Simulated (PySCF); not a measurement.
A table of computed properties in which two entries of one column were swapped by mistake.

```csv
no.,species (SMILES),level of the electronic properties,HOMO–LUMO gap,dipole moment,HOMO energy,smallest rotational constant
1,CCN1CCCN1CC,PBE0/pcSseg-1,7.35 eV,1.38 D,-6.11 eV,1.023 GHz
2,Cc1cccc2nn[nH]c12,PBE0/pcSseg-1,5.79 eV,4.46 D,-6.96 eV,2.416 GHz
3,CC1=CC=CC1,CAM-B3LYP/def2-SVPD,8.03 eV,0.71 D,-7.30 eV,0.917 GHz
4,C=C1CC(C)C1,CAM-B3LYP/def2-SVPD,9.66 eV,0.65 D,-8.35 eV,2.157 GHz
5,C=CC1CCC1,CAM-B3LYP/def2-SVPD,10.10 eV,0.45 D,-8.60 eV,2.128 GHz
```

Geometries and rotational constants: GFN2-xTB. All species are isolated and taken at one optimised geometry, non-relativistic unless stated; the electronic structure was computed with PySCF and density fitting.

The conformers computed, where there is a choice (atom-mapped SMILES and torsion angles):
- `[CH2:1]=[CH:2][CH:3]1[CH2:4][CH2:5][CH2:6]1`: C1–C2–C3–C4 -127°

The conformers of `CCN1CCCN1CC` aren't listed.

**Question.** Which two entries changed places?

**Answer.** The smallest rotational constant of rows 2 and 3. The true values are 0.917 GHz for `Cc1cccc2nn[nH]c12` (17 atoms, 70 electrons) and 2.416 GHz for `CC1=CC=CC1` (14 atoms, 44 electrons), the smallest and the largest in that column.

**Question.** Restore the column in rising order.

**Answer.** row 2: 0.917 GHz, row 1: 1.023 GHz, row 5: 2.128 GHz, row 4: 2.157 GHz, row 3: 2.416 GHz.

**Question.** Give the restored column in cm⁻¹.

**Answer.** row 1: 0.0341 cm⁻¹, row 2: 0.0306 cm⁻¹, row 3: 0.0806 cm⁻¹, row 4: 0.0720 cm⁻¹, row 5: 0.0710 cm⁻¹.

Wall times: TDDFT CAM-B3LYP/def2-SVPD (3 runs, 14 to 16 atoms), 23 to 35 s each; PBE0/pcSseg-1 NMR shielding (2 runs, 17 to 25 atoms), 40 to 60 s each. They ran on one thread of Arm Neoverse V1 (where recorded). The times give a sense of scale, and aren't a controlled comparison. Some hosts were shared with other jobs.
